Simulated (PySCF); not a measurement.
## The third ionisation energy along group 16

All values are computed (PySCF 2.14, energy differences of UHF-based or UKS calculations, no spin-orbit coupling). Values in eV. The last column holds reference values (NIST; (s) semi-empirical, (t) theoretical, else measured). Unmarked ones compare directly (S terms, centres of terms, or small fine structure); those marked * lie between the lowest fine-structure levels and include a spin-orbit shift.

```
                                                          element                                   configurations     UHF  MP2 (valence)  SCS-MP2 (valence)  CCSD (valence)     PBE  SCS-MP2 (valence and next inner shell)           reference
                                O (def2-QZVPPD, non-relativistic)                      [He] 2s2 2p2 → [He] 2s2 2p1  54.615         55.044             54.894          54.824  55.276                                  54.921        54.936 (s) *
                                S (def2-QZVPPD, non-relativistic)                      [Ne] 3s2 3p2 → [Ne] 3s2 3p1  34.159         34.683             34.587          34.715  34.832                                  34.607  34.86 ± 0.04 (s) *
                               Se (def2-QZVPPD, non-relativistic)            [Ar] 3d10 4s2 4p2 → [Ar] 3d10 4s2 4p1  30.951         31.384             31.308          31.407  31.530                                  31.446    31.697 ± 0.019 *
Te (def2-QZVPPD with the def2 core potential (28 electrons), ECP)            [Kr] 4d10 5s2 5p2 → [Kr] 4d10 5s2 5p1  26.969         27.343             27.279          27.373  27.489                                  27.443      27.84 ± 0.04 *
Po (def2-QZVPPD with the def2 core potential (60 electrons), ECP)  [Xe] 4f14 5d10 6s2 6p2 → [Xe] 4f14 5d10 6s2 6p1  25.602         25.918             25.860          25.951  26.114                                  26.051    27.3 ± 0.7 (s) *
```

For Po a determinant mixes LS terms or the coupling is close to jj, so these rows are model values.

"Valence" correlates the outer s and p shells and, in groups 3 to 12 and the f block, the outer d or f shell, open or full, or the next shell where the ion has no valence electron left; the wider scheme adds the next inner shell.
